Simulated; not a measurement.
All-electron atom: Ac II in [Rn] 7s2.

Calculated with a radial shooting solver on a logarithmic mesh with Libxc functionals: scalar-relativistic Kohn-Sham, r2SCAN, spin-unpolarised, spherical densities, finite nucleus; meta-GGA in the generalised Kohn-Sham scheme; Fermi nuclear charge, rms radius 5.6697 fm.

Energy parts (eV):
part                       energy
total                  -699178.95
kinetic                 810811.71
electron-nucleus      -1759396.21
Hartree                 261513.80
exchange-correlation    -12108.25

Orbitals (lengths in bohr, moments of r in powers of bohr; r(90%) holds 90 % of the orbital's charge):
orbital  occ.  eigenvalue (eV)   <1/r>       <r^4>      <r^2>  r(90%)
1s          2        -107121.0   115.7   2.336e-07  0.0002873  0.0265
2s          2        -19817.13   27.27  0.00003249   0.004310  0.0939
2p          6        -16648.40   23.16  0.00002868   0.003792  0.0909
3s          2        -4961.488   10.09    0.001147    0.02757   0.228
3p          6        -4070.630   8.917    0.001339    0.02924   0.237
3d         10        -3254.301   8.295    0.001034    0.02433   0.223
4s          2        -1246.666   4.379     0.02367     0.1286   0.483
4p          6        -954.1587   3.888     0.03239     0.1488   0.523
4d         10        -644.0898   3.508     0.04152     0.1638   0.558
4f         14        -311.0764   3.152     0.05199     0.1689   0.590
5s          2        -274.1091   1.934      0.4621     0.5729    1.01
5p          6        -185.9891   1.675      0.7621     0.7280    1.15
5d         10         -89.0027   1.372       1.697      1.051    1.41
6s          2         -48.7308  0.8165       11.89      2.876    2.28
6p          6         -27.7237  0.6576       27.86      4.312    2.82
7s          2          -9.2726  0.3149       447.7      17.68    5.68

The highest occupied level is 7s at -9.273 eV. For comparison, the ionisation energy in NIST's Atomic Spectra Database is 11.75 eV (semi-empirical). In exact Kohn-Sham theory the highest level is minus the ionisation energy, but local and semilocal functionals leave it too shallow, through self-interaction and a potential that decays too fast; potentials with the right tail come closer. The electron density at the nucleus is 5.308e+06 e/bohr^3 (large components only).

Beside tabulated values, note that scalar-relativistic runs lack spin-orbit coupling.

Time and hardware: the calculation behind this took 0.2 s of wall time on one thread (processor not recorded).
